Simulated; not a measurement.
Reactions of `CNCSC`.

Isolated molecules relaxed with PBE0-D4/def2-TZVP; ΔE leaves out vibrations. CCSD(T)/CBS adds triple-zeta CCSD(T) − MP2 to the extrapolated MP2 energy (def2 sets, frozen cores). This one scheme is used for every species. def2 core potentials past Kr. For Br, Ge, Mg, Se, Sn outer-core shells are correlated without core-valence functions, which leaves a few kJ/mol of doubt a bond. Scalar relativity is left out up to krypton. Each species was taken in one conformer, which may not be the lowest.

(1) Order these by ΔE at CCSD(T)/CBS, lowest first. (An estimate is asked.)
A. `CNCSC` + `[NH2][Sn][SH]` → `C[S][Sn][NH2]` + `CSCN`
B. `CNCSC` + H₂Se → `CNC[SeH]` + CH₃SH
C. `CNCSC` + `C[S][Mg][SH]` → `C[S][Mg][S]C` + `CSCN`
D. `CNCSC` + `[BH2][GeH2][OH]` → `[BH2][GeH]([CH3])[OH]` + `CNCS`
E. `CNCSC` + `O[SiH](O)Br` → `CO[SiH](O)Br` + `CNCS`
F. `CNCSC` + `BC` → `CBCSC` + CH₃NH₂

Largest T1 diagnostic: 0.016, for `[NH2][Sn][SH]`.

## Answers

(1) F (-69.5 kJ/mol), D (-32.9 kJ/mol), A (-12.5 kJ/mol), C (-1.3 kJ/mol), B (+10.3 kJ/mol), E (+57.5 kJ/mol).

Wall-clock times of runs on species here: PBE0-D4/def2-TZVP vibrational analysis (12 runs), 4.5 s to 3.9 min each. They ran on 2 to 4 threads of various AMD EPYC, Arm Neoverse and Intel Xeon processors (where recorded). Some shared hosts; development build.
